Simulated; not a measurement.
Geometry (Å), basis cc-pVQZ:
```xyz
14

C     -0.95996    -1.11006    -0.62522
C      0.23956    -0.17385    -0.59056
C      1.52908    -0.83806     0.02922
C      0.06609     1.04385     0.16776
O     -0.92292     1.19485     0.94833
H     -1.20761    -1.47369     0.37195
H     -1.83862    -0.61924    -1.04279
H     -0.72186    -1.96954    -1.24897
H      0.54334     0.14890    -1.59692
H      1.75229    -1.70273    -0.59330
H      2.39174    -0.17320     0.01956
H      1.33176    -1.17293     1.04608
H      0.81050     1.84075     0.11751
H     -0.92684     2.03153     1.45304
```

Output of a run of the program:

```
WARN dft: RAYON_NUM_THREADS=12 ignored (pool sized by the plan → 12); use --threads N
Functional definition: PBE
integrals: 4.96 GiB planned
3163 factors; integrals over basis functions are off by at most 1.1e-3 eV
0.73 GiB of the device are held for the grids
5.79 GiB of device memory are held for the factors and their scratch space
mean field: 7.42 GiB planned
mean field evaluation 1: about -6304.6701 eV, gradient 1.1e2 eV
mean field evaluation 2: about -6304.6619 eV, gradient 1.1e2 eV
mean field evaluation 4: about -6326.3715 eV, gradient 3.2e1 eV
mean field evaluation 8: about -6328.7351 eV, gradient 6.6e-1 eV
mean field evaluation 16: about -6328.7361 eV, gradient 1.0e-3 eV
mean field -6328.73606815 eV, -232.5767607333 hartree, gradient 9.0e-6 eV, S^2 0.000000; 2 other end points of the search recorded, 0 dependent functions left out
5 core orbitals not correlated
reference -6295.39893142 eV, -231.3516435552 hartree; 15, 15 occupied and 525, 525 virtual orbitals, 3163 factors
Total energy: -6339.23866022 eV, -232.9627238727 hartree
```

**Question.** Write an input that produces this run.

**Answer.** One answer among several that fit: 
Input:
```yaml
crystal:
  periodic: [false, false, false]
  atoms:
    - {symbol: C, position_ang: [-0.95996246, -1.11005754, -0.62521738]}
    - {symbol: C, position_ang: [0.23956458, -0.17384946, -0.59056356]}
    - {symbol: C, position_ang: [1.52908113, -0.83805889, 0.02922468]}
    - {symbol: C, position_ang: [0.06609459, 1.04385345, 0.16775925]}
    - {symbol: O, position_ang: [-0.92292247, 1.19485397, 0.94832779]}
    - {symbol: H, position_ang: [-1.20760704, -1.47369234, 0.37194651]}
    - {symbol: H, position_ang: [-1.83862268, -0.61923856, -1.04279244]}
    - {symbol: H, position_ang: [-0.72185562, -1.96954308, -1.24897007]}
    - {symbol: H, position_ang: [0.54334058, 0.14890000, -1.59692031]}
    - {symbol: H, position_ang: [1.75229131, -1.70272961, -0.59329675]}
    - {symbol: H, position_ang: [2.39173959, -0.17320244, 0.01956341]}
    - {symbol: H, position_ang: [1.33176393, -1.17292668, 1.04608200]}
    - {symbol: H, position_ang: [0.81049883, 1.84074597, 0.11750848]}
    - {symbol: H, position_ang: [-0.92683600, 2.03152949, 1.45303878]}
basis:
  gaussian:
    orbitals: cc-pVQZ
hamiltonian:
  xc: pbe
total_charge: 1
magnetization: {spin_polarized: false}
correlation: {method: rpa, electrons: outside_noble_gas}
```
